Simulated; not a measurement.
Results of a calculation; reference values are marked as such.
Species: Cf IV. Configuration: [Rn] 5f9.

Code: a radial shooting solver on a logarithmic mesh with Libxc functionals. Model: non-relativistic Kohn-Sham, r2SCAN, spin-polarised, spherical densities, point nucleus; open shells are filled with parallel spins first (spin-orbit coupling, left out, can overturn this in heavy ions); meta-GGA in the generalised Kohn-Sham scheme; relativity is left out, which matters for an element this heavy.

Energy parts (eV):
total: -811469.58
kinetic: 811317.80
electron-nucleus: -1922798.63
Hartree: 313154.67
exchange-correlation: -13143.42

Orbitals (lengths in bohr, moments of r in powers of bohr; r(max) is where P^2 peaks):
| orbital | occ. | eigenvalue (eV) | r(max) |
|---|---|---|---|
| 1s up | 1 | -114681.3 | 0.01024 |
| 1s down | 1 | -114681.3 | 0.01024 |
| 2s up | 1 | -20203.17 | 0.05531 |
| 2s down | 1 | -20203.14 | 0.05531 |
| 2p up | 3 | -19582.95 | 0.04279 |
| 2p down | 3 | -19582.93 | 0.04279 |
| 3s up | 1 | -5228.423 | 0.1488 |
| 3s down | 1 | -5226.967 | 0.1488 |
| 3p up | 3 | -4921.491 | 0.1393 |
| 3p down | 3 | -4920.182 | 0.1393 |
| 3d up | 5 | -4348.650 | 0.1084 |
| 3d down | 5 | -4347.738 | 0.1084 |
| 4s up | 1 | -1388.113 | 0.3217 |
| 4s down | 1 | -1387.926 | 0.3217 |
| 4p up | 3 | -1242.463 | 0.3178 |
| 4p down | 3 | -1242.204 | 0.3179 |
| 4d up | 5 | -970.5604 | 0.3047 |
| 4d down | 5 | -970.1052 | 0.3047 |
| 4f up | 7 | -592.6876 | 0.2558 |
| 4f down | 7 | -591.7240 | 0.2559 |
| 5s up | 1 | -328.1726 | 0.6520 |
| 5s down | 1 | -324.0213 | 0.6506 |
| 5p up | 3 | -269.2526 | 0.6685 |
| 5p down | 3 | -264.9103 | 0.6668 |
| 5d up | 5 | -164.9456 | 0.7081 |
| 5d down | 5 | -160.2942 | 0.7059 |
| 5f up | 7 | -42.5948 | 0.8261 |
| 5f down | 2 | -38.1734 | 0.8259 |
| 6s up | 1 | -66.5132 | 1.387 |
| 6s down | 1 | -64.2091 | 1.403 |
| 6p up | 3 | -49.4609 | 1.507 |
| 6p down | 3 | -47.7434 | 1.529 |

The highest occupied level is 5f down at -38.173 eV. Virial ratio -V/T = 2.00019. Summed over all electrons, <r^2> = 51.44 bohr^2, which gives a Langevin (diamagnetic) susceptibility term of -40.7 x 10^-6 cm^3/mol. For comparison, the ionisation energy in NIST's Atomic Spectra Database is 37.7 eV (semi-empirical). In exact Kohn-Sham theory the highest level is minus the ionisation energy, but local and semilocal functionals leave it too shallow, through self-interaction and a potential that decays too fast; potentials with the right tail come closer. The electron density at the nucleus is 6.807e+05 e/bohr^3. Spin moment in Bohr magnetons: 5. The density falls to 0.001 e/bohr^3 at r = 3.42 bohr. The spin density at the nucleus is 0.896 e/bohr^3 (1s 0.001, 2s -0.342, 3s -1.685, 4s 1.010, 5s -5.284, 6s 7.196).

Time and hardware: the run behind this took 0.33 s on one thread (processor not recorded).
